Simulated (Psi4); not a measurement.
C4H16As2Ga2, singlet, at the geometry of the source list; R2SCAN/6-31G run with Psi4 1.11.

Input for Psi4:
```
memory 2 GB

molecule {
0 1
Ga    1.20100000    0.83860000    0.12170000
Ga   -1.32240000   -0.94730000   -0.36570000
As   -0.42930000    2.67320000   -0.00500000
H     0.73920000    3.56280000   -0.38800000
H    -0.12980000    2.97890000    1.44630000
C     2.10920000    0.19890000    1.85870000
H     1.70430000   -0.75590000    2.21220000
H     2.00280000    0.92490000    2.67320000
H     3.18000000    0.04880000    1.68250000
C     1.96710000    0.03220000   -1.61560000
H     2.17440000   -1.04250000   -1.52080000
H     2.91060000    0.51420000   -1.90020000
H     1.27270000    0.16280000   -2.45600000
As    0.07340000   -2.95450000   -0.63230000
H    -1.00500000   -3.71430000    0.11350000
H     0.72130000   -2.62490000    0.69410000
C    -1.94040000   -0.24730000    1.47780000
H    -2.56620000   -0.96400000    2.02160000
H    -2.52510000    0.67300000    1.35320000
H    -1.08380000   -0.01050000    2.12400000
C    -2.14680000    0.02100000   -1.98430000
H    -2.60740000   -0.68490000   -2.68650000
H    -1.38460000    0.57710000   -2.54480000
H    -2.91520000    0.73980000   -1.67960000
}

set {
  basis 6-31g
}

energy('r2scan')
print_variables()
```

The log (banner, timings and long lists left out):

```
   => Loading Basis Set <=

    Name: 6-31G
    Role: ORBITAL
    Keyword: BASIS

         ---------------------------------------------------------
                                   SCF
               by Justin Turney, Rob Parrish, Andy Simmonett
                          and Daniel G. A. Smith
                              RKS Reference
         ---------------------------------------------------------

  ==> Geometry <==

    Molecular point group: c1
    Full point group: C1

    Geometry (in Angstrom), charge = 0, multiplicity = 1:

       Center              X                  Y                   Z               Mass
    ------------   -----------------  -----------------  -----------------  -----------------
         GA           1.299547511827     0.918532284814     0.310923473693    68.925573500000
         GA          -1.223852488173    -0.867367715186    -0.176476526307    68.925573500000
         AS          -0.330752488173     2.753132284814     0.184223473693    74.921594570000
         H            0.837747511827     3.642732284814    -0.198776526307     1.007825032230
         H           -0.031252488173     3.058832284814     1.635523473693     1.007825032230
         C            2.207747511827     0.278832284814     2.047923473693    12.000000000000
         H            1.802847511827    -0.675967715186     2.401423473693     1.007825032230
         H            2.101347511827     1.004832284814     2.862423473693     1.007825032230
         H            3.278547511827     0.128732284814     1.871723473693     1.007825032230
         C            2.065647511827     0.112132284814    -1.426376526307    12.000000000000
         H            2.272947511827    -0.962567715186    -1.331576526307     1.007825032230
         H            3.009147511827     0.594132284814    -1.710976526307     1.007825032230
         H            1.371247511827     0.242732284814    -2.266776526307     1.007825032230
         AS           0.171947511827    -2.874567715186    -0.443076526307    74.921594570000
         H           -0.906452488173    -3.634367715186     0.302723473693     1.007825032230
         H            0.819847511827    -2.544967715186     0.883323473693     1.007825032230
         C           -1.841852488173    -0.167367715186     1.667023473693    12.000000000000
         H           -2.467652488173    -0.884067715186     2.210823473693     1.007825032230
         H           -2.426552488173     0.752932284814     1.542423473693     1.007825032230
         H           -0.985252488173     0.069432284814     2.313223473693     1.007825032230
         C           -2.048252488173     0.100932284814    -1.795076526307    12.000000000000
         H           -2.508852488173    -0.604967715186    -2.497276526307     1.007825032230
         H           -1.286052488173     0.657032284814    -2.355576526307     1.007825032230
         H           -2.816652488173     0.819732284814    -1.490376526307     1.007825032230

  Running in c1 symmetry.

  Rotational constants: A =      0.02415  B =      0.01072  C =      0.00898 [cm^-1]
  Rotational constants: A =    724.12344  B =    321.22825  C =    269.13494 [MHz]
  Nuclear repulsion = 1924.091359672516546

  Charge       = 0
  Multiplicity = 1
  Electrons    = 168
  Nalpha       = 84
  Nbeta        = 84

  ==> Algorithm <==

  SCF Algorithm Type is DF.
  DIIS enabled.
  MOM disabled.
  Fractional occupation disabled.
  Guess Type is SAD.
  Energy threshold   = 1.00e-06
  Density threshold  = 1.00e-06
  Integral threshold = 1.00e-12

  ==> Primary Basis <==

  Basis Set: 6-31G
    Blend: 6-31G
    Number of shells: 96
    Number of basis functions: 184
    Number of Cartesian functions: 184
    Spherical Harmonics?: false
    Max angular momentum: 2

  ==> DFT Potential <==

   => LibXC <=

    Version 7.1.2
    S. Lehtola, C. Steigemann, M. J. T. Oliveira, and M. A. L. Marques,  SoftwareX 7, 1–5 (2018) (10.1016/j.softx.2017.11.002)

   => Composite Functional: R2SCAN <=

    r2SCAN Meta-GGA XC Functional  (0.1021/acs.jpclett.0c02405)
    J. W. Furness, A. D. Kaplan, J. Ning, J. P. Perdew, J. Sun  J. Phys. Chem. Lett.  11, 8208–8215, 2020

    Deriv               =              1
    GGA                 =           TRUE
    Meta                =           TRUE

    Exchange Hybrid     =          FALSE
    MP2 Hybrid          =          FALSE

   => Exchange Functionals <=

    1.0000   XC_MGGA_X_R2SCAN

   => Correlation Functionals <=

    1.0000   XC_MGGA_C_R2SCAN

   => LibXC Density Thresholds  <==

    XC_MGGA_C_R2SCAN:  1.00E-15
    XC_MGGA_X_R2SCAN:  1.00E-11

   => Molecular Quadrature <=

    Radial Scheme          =       TREUTLER
    Pruning Scheme         =           NONE
    Nuclear Scheme         =       TREUTLER

    Blocking Scheme        =         OCTREE
    BS radius alpha        =              1
    Pruning alpha          =              1
    Radial Points          =             75
    Spherical Points       =            302
    Total Points           =         506376
    Total Blocks           =           3717
    Max Points             =            256
    Max Functions          =            138
    Weights Tolerance      =       1.00E-15

   => Loading Basis Set <=

    Name: (6-31G AUX)
    Role: JKFIT
    Keyword: DF_BASIS_SCF

  ==> Integral Setup <==

  SCF_SUBTYPE=INCORE selected. In-core MEM_DF algorithm will be used.
  Using in-core AOs.

  ==> MemDFJK: Density-Fitted J/K Matrices <==

    J tasked:                   Yes
    K tasked:                    No
    wK tasked:                   No
    Algorithm:                 Core
    Schwarz Cutoff:           1E-12
    Mask sparsity (%):      16.4107
    Fitting Condition:        1E-10

   => Auxiliary Basis Set <=

  Basis Set: (6-31G AUX)
    Blend: CC-PVDZ-JKFIT
    Number of shells: 428
    Number of basis functions: 1560
    Number of Cartesian functions: 1560
    Spherical Harmonics?: false
    Max angular momentum: 3

  Minimum eigenvalue in the overlap matrix is 7.7093384972E-04.
  Reciprocal condition number of the overlap matrix is 1.2495029854E-04.
    Using symmetric orthogonalization.

  ==> Pre-Iterations <==

  SCF Guess: Superposition of Atomic Densities via on-the-fly atomic UHF (no occupation information).

   -------------------------
    Irrep   Nso     Nmo
   -------------------------
     A        184     184
   -------------------------
    Total     184     184
   -------------------------

  ==> Iterations <==

                           Total Energy        Delta E     RMS |[F,P]|

   @DF-RKS iter SAD: -8468.86444071108599   -8.46886e+03   0.00000e+00
   @DF-RKS iter   1: -8475.20624563751517   -6.34180e+00   3.25851e-02 ADIIS/DIIS
   @DF-RKS iter   2: -8362.73122254882946    1.12475e+02   6.20997e-02 ADIIS/DIIS
   @DF-RKS iter   3: -8476.79807479717238   -1.14067e+02   1.92435e-02 ADIIS/DIIS
   @DF-RKS iter   4: -8481.21847701617480   -4.42040e+00   5.95996e-03 ADIIS/DIIS
   @DF-RKS iter   5: -8481.76699015773374   -5.48513e-01   2.12019e-03 ADIIS/DIIS
   @DF-RKS iter   6: -8481.86952786307666   -1.02538e-01   9.86939e-04 ADIIS/DIIS
   @DF-RKS iter   7: -8481.89179892417633   -2.22711e-02   2.59767e-04 ADIIS/DIIS
   @DF-RKS iter   8: -8481.89321484417633   -1.41592e-03   5.99888e-05 DIIS
   @DF-RKS iter   9: -8481.89327877657161   -6.39324e-05   2.91358e-05 DIIS
   @DF-RKS iter  10: -8481.89329735293904   -1.85764e-05   5.94047e-06 DIIS
   @DF-RKS iter  11: -8481.89329819703926   -8.44100e-07   1.80724e-06 DIIS
   @DF-RKS iter  12: -8481.89329823791195   -4.08727e-08   5.18072e-07 DIIS
  Energy and wave function converged.

  ==> Post-Iterations <==

   Electrons on quadrature grid:
      Ntotal   =  168.0000127717 ; deviation = 1.277e-05

    Orbital Energies [Eh]
    ---------------------

    Doubly Occupied:

[...]
    Virtual:

[...]
     184A     72.526541

    Final Occupation by Irrep:
              A
    DOCC [    84 ]
    NA   [    84 ]
    NB   [    84 ]

  @DF-RKS Final Energy: -8481.89329823791195

   => Energetics <=

    Nuclear Repulsion Energy =           1924.0913596725165462
    One-Electron Energy =              -15659.0668965228305751
    Two-Electron Energy =                5597.0276291580321413
    DFT Exchange-Correlation Energy =    -343.9453905456304028
    Empirical Dispersion Energy =           0.0000000000000000
    VV10 Nonlocal Energy =                  0.0000000000000000
    Total Energy =                      -8481.8932982379119494

Computation Completed

Properties will be evaluated at   0.000000,   0.000000,   0.000000 [a0]

Properties computed using the SCF density matrix

 Multipole Moments:

 ------------------------------------------------------------------------------------
     Multipole            Electronic (a.u.)      Nuclear  (a.u.)        Total (a.u.)
 ------------------------------------------------------------------------------------

 L = 1.  Multiply by 2.5417464519 to convert [e a0] to [Debye]
 Dipole X            :         -2.6485777            2.7791862            0.1306085
 Dipole Y            :         -2.1157773            2.2490081            0.1332308
 Dipole Z            :         -4.8455448            5.2136478            0.3681030
 Magnitude           :                                                    0.4126849

 ------------------------------------------------------------------------------------

  Variable Map:
  ----------------------------------------------------------------------------
[...]
  Array Variable Map:
  ----------------------------------------------------------------------------
[...]
[...]
```
